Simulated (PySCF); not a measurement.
**RaB: one state, many levels of theory**

State: ⁴Σ⁻ (quartet), unpaired electrons σ ↑, π ↑↑. Set-up: Ra cc-pVTZ-X2C, B cc-pVTZ-DK; spin-free X2C with a Gaussian nucleus (PySCF 2.14). De refers to Ra + B in their high-spin ground configurations, without counterpoise correction. The functionals are run spin-unrestricted. A positive dipole means Ra(−)B(+). Levels whose curve was spin-contaminated or gave no clean fit are not listed.

```tsv
Level	Re (Å)	ωe (cm⁻¹)	De (eV)	μ (D)	CPU s a point (SCF and correlation, without the integrals)
UHF	2.790	345	0.54	-4.34	3.1
UHF-MP2	2.634	385	0.66	n/a	5.5
UHF-SCS-MP2	2.653	376	0.394	n/a	n/a
UHF-CCSD	2.668	376	0.65	n/a	n/a
UHF-CCSD(T)	2.660	379	0.72	n/a	180
PBE	2.626	386	1.32	-5.57	3.4
BP86	2.642	378	1.16	-5.45	2.3
TPSS	2.630	389	1.32	-5.63	4.6
r²SCAN	2.608	387	1.59	-5.59	4.7
TPSSh	2.631	392	1.22	-5.64	6.6
PBE0	2.631	391	1.12	-5.47	9.1
ωB97X-V	2.675	365	0.65	-4.39	57
```

**Question.** Which functional lies closest to UHF-CCSD(T) in De, which farthest, and by how much do they differ from it?

**Answer.** Closest is ωB97X-V (+1.5 pm in Re, -3.7 % in ωe, -0.07 eV in De against UHF-CCSD(T) in the same basis), farthest r²SCAN (-5.2 pm in Re, +2.1 % in ωe, +0.87 eV in De). CCSD(T) converges more slowly with the basis than the functionals do and binds too weakly in this one, so the order can change at the basis-set limit.

**Question.** What does a quarter of exact exchange do here, going from PBE to PBE0?

**Answer.** PBE0 less PBE: +0.5 pm in Re, +1.3 % in ωe, -0.20 eV in De. Exact exchange removes part of the self-interaction that spreads semilocal densities, and in most molecules shortens and stiffens the bond and lowers De; here Re goes the other way.

**Question.** What does the step from GGA to meta-GGA do here, going from PBE to r²SCAN?

**Answer.** r²SCAN less PBE: -1.8 pm in Re, +0.3 % in ωe, +0.27 eV in De. 

Correlated steps freeze 35 core orbitals. Spin–orbit coupling is left out, which matters for elements this heavy, above all for dissociation energies. The state was picked by a PBE0 search and need not be the measured ground state.

The whole job (state search and all levels along the bond) took about 35 min on 2 threads of Arm Neoverse V2 (shared host), peak memory 4.8 GiB.
